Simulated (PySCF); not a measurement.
# Spin states of AtO

Unrestricted PBE0; basis At def2-SVP with ECP60, O def2-SVP; scalar-relativistic core potentials; PySCF 2.14. Outer shells of the fragments: At 5d10 6s2 6p5; O 2s2 2p4.

Followed along the bond (rough minima from three points):

| 2Ms+1 | unpaired | ⟨S²⟩ at the start | R at minimum (Å) | Te (eV) |
| --- | --- | --- | --- | --- |
| 2 | π ↑ | 0.76 | 2.05 | 0.00 |
| 4 | σ ↑, π ↑↑ | 3.76 | none in the scan | ≤ 1.30 |

Solutions found at the starting distance of 2.025 Å, counted from the lowest of them; the search is not exhaustive and high or unbound solutions are not listed, so other states can lie among these:

| 2Ms+1 | unpaired | term | E (eV) | ⟨S²⟩ | ⟨Lz²⟩ | μ (D) |
| --- | --- | --- | --- | --- | --- | --- |
| 2 | π ↑ | ²Π | 0.00 | 0.76 | 1.00 | -2.77 |
| 4 | σ ↑, π ↑↑ | ⁴Σ⁻ | 1.73 | 3.76 | 0.00 | -1.44 |
| 2 | σ ↓, π ↑↑ | mixed | 2.32 | 1.76 | 0.00 | -1.47 |
| 2 | σ ↑, π ↑↓ | mixed | 2.40 | 1.76 | 2.01 | -1.69 |
| 2 | σ ↑ | mixed | 3.11 | 1.38 | 2.00 | -1.97 |
| 4 | σ ↑, π ↑↑ | mixed | 3.63 | 3.76 | 2.01 | -1.93 |
| 4 | σ ↑↑, π ↑ | ⁴Π | 4.60 | 3.76 | 1.00 | -1.12 |
| 2 | π ↑ | mixed | 6.00 | 1.40 | 1.07 | -0.24 |

A term symbol is given only where ⟨S²⟩ and ⟨Lz²⟩ are close to those of a pure state; real π, δ and φ orbitals otherwise mix terms. A positive dipole means At(−)O(+).

These are scalar-relativistic numbers at best; spin–orbit coupling would shift them, the dissociation energy most. Counting both spins, an empty level lies below a filled one in some of these solutions, because spin and occupation are held.

The PySCF run behind this (2 atoms in its input) took 3.3 s of wall time on one thread (processor not recorded).
